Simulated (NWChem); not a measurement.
```tsv
	SMILES	formula	geometry optimised at
A	ClC1=CCC1	C4H5Cl	PBE0/def2-SVP
B	CC#CB(O)F	C3H4BFO	B3LYP/6-31G* (spherical d)
C	C#CCCCl	C4H5Cl	PBE0/def2-SVP
D	C=C1OCB1F	C3H4BFO	B3LYP/6-31G* (spherical d)
```

### Question
Rank by dipole moment, lowest first, as NWChem gives it at BLYP/def2-TZVP. Flexible species stand in one conformer each, which need not be the lowest.

### Answer
D (0.59 D), B (1.02 D), A (1.50 D), C (1.91 D)
